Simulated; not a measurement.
Species: Ts I. Configuration: [Rn] 5f14 6d10 7s2 7p5 (a chosen configuration; the ground configuration is not known). All-electron calculation, non-relativistic Kohn-Sham, Wu-Cohen GGA, spin-polarised, spherical densities, point nucleus; open shells are filled with parallel spins first (spin-orbit coupling, left out, can overturn this in heavy ions); relativity is left out, which matters for an element this heavy. Program: a radial shooting solver on a logarithmic mesh with Libxc functionals.

Local quantities along the radius. ELF = 1/(1 + alpha^2) is the electron localisation function; alpha = (tau - tau_W)/tau_unif compares the Pauli kinetic energy density with that of the uniform gas (summed over spins); 4 pi r^2 rho is in e/bohr; s = |grad rho|/(2 (3 pi^2)^(1/3) rho^(4/3)) is the reduced gradient.

r (bohr),ELF,alpha,4 pi r^2 rho,s
0.0009489,0.999,0.02855,10.56,0.3869
0.001307,0.999,0.03196,18.41,0.3976
0.0018,0.999,0.03735,31.12,0.4127
0.002458,0.998,0.04601,49.81,0.4336
0.003386,0.996,0.06173,76.14,0.4639
0.004662,0.992,0.09240,107.5,0.5069
0.006421,0.975,0.1595,136.7,0.5660
0.008772,0.908,0.3182,152.5,0.6343
0.01208,0.660,0.7181,150.4,0.6698
0.01664,0.365,1.318,144.8,0.5410
0.02273,0.409,1.201,164.9,0.3069
0.0313,0.654,0.7273,210.6,0.2779
0.0431,0.651,0.7324,226.2,0.3840
0.05936,0.415,1.187,204.4,0.3549
0.08109,0.522,0.9576,221.6,0.2156
0.1117,0.627,0.7709,225.4,0.3315
0.1538,0.376,1.289,177.2,0.2878
0.2101,0.640,0.7497,189.3,0.2207
0.2893,0.533,0.9369,124.1,0.5145
0.3984,0.359,1.335,80.28,0.1649
0.5487,0.707,0.6440,82.47,0.3504
0.7496,0.350,1.363,40.27,0.5209
1.032,0.606,0.8063,26.74,0.3743
1.422,0.550,0.9050,14.07,0.6863
1.942,0.289,1.568,5.817,0.6840
2.675,0.695,0.6619,3.476,0.6770
3.683,0.734,0.6013,1.438,1.273
5.072,0.305,1.508,0.2710,2.856
6.929,0.025,6.290,0.02444,7.593
9.543,0.000,53.57,0.0007088,30.02

On this mesh the ELF has minima near r = 0.020, 0.069, 0.15, 0.34, 0.75, 1.9 bohr, which separate the shells, and maxima near 0.037 (0.70), 0.095 (0.63), 0.25 (0.70), 0.55 (0.71), 1.2 (0.68), 3.1 (0.78).

The calculation behind this took 0.3 s (wall time) on one thread (processor not recorded).
